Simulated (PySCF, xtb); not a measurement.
B2(mu-H)2(H)4 (B2H6), SMILES B.B (of the two monomers; the molecule is their bridged dimer), neutral, multiplicity 1.

Harmonic wavenumbers (cm⁻¹) from GFN2-xTB (xtb 6.7.1) at its own minimum, in rising order: 385, 639, 684, 798, 835, 915, 1059, 1153, 1176, 1187, 1431, 1467, 1610, 1893, 2601, 2602, 2627, 2635.

Q: What does B3LYP-D3(BJ)/def2-TZVP in PySCF give at its own minimum? (Estimate from the structure and the level; the computed values follow.)

A: 359, 808, 849, 897, 941, 954, 992, 1021, 1196, 1203, 1720, 1863, 2000, 2180, 2608, 2622, 2699, 2714. Paired by order, the mean absolute difference is 132 cm⁻¹ and the zero-point energies are 36.7 and 39.5 kcal/mol.
